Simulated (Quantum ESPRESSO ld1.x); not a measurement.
At3+, configuration [Hg] 6p2. Calculated with ld1.x of Quantum ESPRESSO 7.5: Dirac Kohn-Sham, PW91, spin-unpolarised, spherical densities, point nucleus; open shells fill j = l - 1/2 first.

Unscreened Slater integrals over Kohn-Sham orbitals (hartree). Large and small components are both included. Empty in this configuration: 6p3/2.

integral            value
F0(6p3/2,6p3/2)   0.38535
F2(6p3/2,6p3/2)   0.21204
F0(6p3/2,6p1/2)   0.40339
G2(6p3/2,6p1/2)   0.21417
F0(6p3/2,6s1/2)   0.42396
G1(6p3/2,6s1/2)   0.25602
F0(6p3/2,5d5/2)   0.46990
F2(6p3/2,5d5/2)   0.15409
G1(6p3/2,5d5/2)  0.052512
G3(6p3/2,5d5/2)  0.047712
F0(6p3/2,5d3/2)   0.47192
F2(6p3/2,5d3/2)   0.14954
G1(6p3/2,5d3/2)  0.046986
G3(6p3/2,5d3/2)  0.043891
F0(6p1/2,6p1/2)   0.42558
F0(6p1/2,6s1/2)   0.45153
G1(6p1/2,6s1/2)   0.30708
F0(6p1/2,5d5/2)   0.51177
G3(6p1/2,5d5/2)  0.069351
F0(6p1/2,5d3/2)   0.51432
G1(6p1/2,5d3/2)  0.074377
F0(6s1/2,6s1/2)   0.48478
F0(6s1/2,5d5/2)   0.56855
G2(6s1/2,5d5/2)   0.11698
F0(6s1/2,5d3/2)   0.57211
G2(6s1/2,5d3/2)   0.10661
F0(5d5/2,5d5/2)   0.79629
F2(5d5/2,5d5/2)   0.41984
F4(5d5/2,5d5/2)   0.28268
F0(5d5/2,5d3/2)   0.80871
F2(5d5/2,5d3/2)   0.42599
G2(5d5/2,5d3/2)   0.42514
G4(5d5/2,5d3/2)   0.28640
F0(5d3/2,5d3/2)   0.82188
F2(5d3/2,5d3/2)   0.43333

Cost: the calculation behind this took 0.94 s of wall time on one thread (processor not recorded).
